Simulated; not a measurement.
A nudged elastic band was laid between two geometries of AlH$_{8}$NSSi$_{3}$ (14 atoms, charge 0, multiplicity 1).

Computed with an electronic-structure code, RKS B3LYP-D4/STO-3G.

| Property | Result |
| --- | --- |
| movable images | 7 |
| climbing image | yes |
| spring | 5.0 eV/Å² |
| optimiser | quadratic models (default) |
| start path | through a guess of the saddle point |
| force threshold | 0.03 eV/Å |
| iteration limit | 59 |
| end points | relaxed |

Initial state:

```xyz
14
Properties=species:S:1:pos:R:3
N 1.120 -2.102 2.496
Si 0.940 -0.355 2.092
Al 0.335 0.264 -0.062
Si -0.332 -0.445 -2.132
Si -0.479 1.763 -1.572
S -2.241 2.985 -1.638
H 0.220 -2.605 2.265
H 1.804 -2.545 1.823
H -0.024 0.148 3.053
H 2.219 0.238 2.437
H -1.577 -1.186 -2.230
H 0.479 -0.818 -3.276
H 0.534 2.532 -2.274
H -3.012 2.097 -0.953
```

Final state:

```xyz
14
Properties=species:S:1:pos:R:3
N 0.542 -2.108 2.297
Si 0.986 -0.388 2.011
Al 0.305 0.263 -0.099
Si -0.212 -0.352 -2.239
Si -0.555 1.796 -1.545
S -2.403 2.881 -1.635
H 0.855 -2.390 3.264
H 1.127 -2.727 1.675
H 0.340 0.343 3.083
H 2.414 -0.154 2.208
H -1.391 -1.171 -2.448
H 0.687 -0.600 -3.351
H 0.428 2.686 -2.136
H -3.136 1.893 -1.055
```

What changes between the two ends?

No bond is made or broken. The height of N1 over the plane of its neighbours goes from 0.46 to -0.45 Å.

What energy profile does the band end with?

The run converged. The highest image is number 4 of 0 to 8, 0.130 eV above the first end and 0.149 eV above the last; the last end lies 0.019 eV below the first. A vibrational analysis at the climbing image gives one clearly imaginary mode, 417i cm⁻¹: a first-order saddle point. Limits of this set-up: minimal basis.

| image | path coordinate (Å) | energy (eV) | height of N1 over the plane of its neighbours (Å) |
| --- | --- | --- | --- |
| 0 | 0.00 | 0.000 | 0.46 |
| 1 | 0.42 | 0.001 | 0.46 |
| 2 | 0.84 | 0.009 | 0.45 |
| 3 | 1.27 | 0.039 | 0.43 |
| 4 | 1.69 | 0.130 | 0.06 |
| 5 | 1.95 | 0.072 | -0.21 |
| 6 | 2.20 | -0.010 | -0.42 |
| 7 | 2.46 | -0.019 | -0.45 |
| 8 | 2.72 | -0.019 | -0.45 |

What is the geometry of the highest image?


```xyz
14
Properties=species:S:1:pos:R:3
N 0.958 -2.077 2.312
Si 1.003 -0.363 2.037
Al 0.341 0.275 -0.092
Si -0.228 -0.378 -2.210
Si -0.526 1.787 -1.558
S -2.359 2.901 -1.644
H 0.490 -2.502 3.125
H 1.236 -2.781 1.613
H 0.167 0.208 3.075
H 2.341 0.159 2.299
H -1.427 -1.181 -2.366
H 0.629 -0.665 -3.346
H 0.460 2.648 -2.189
H -3.098 1.940 -1.027
```

What are the harmonic wavenumbers there?

417i, 22, 48, 52, 87, 109, 141, 162, 216, 309, 332, 397, 466, 519, 578, 625, 680, 703, 760, 794, 831, 913, 956, 1006, 1045, 1092, 1136, 1790, 2554, 2582, 2601, 2632, 2642, 2942, 3734, 3917 cm⁻¹.

The band took 15 iterations and about 6 core-minutes.

The run took 6.5 min on 1 CPU thread of a shared host.
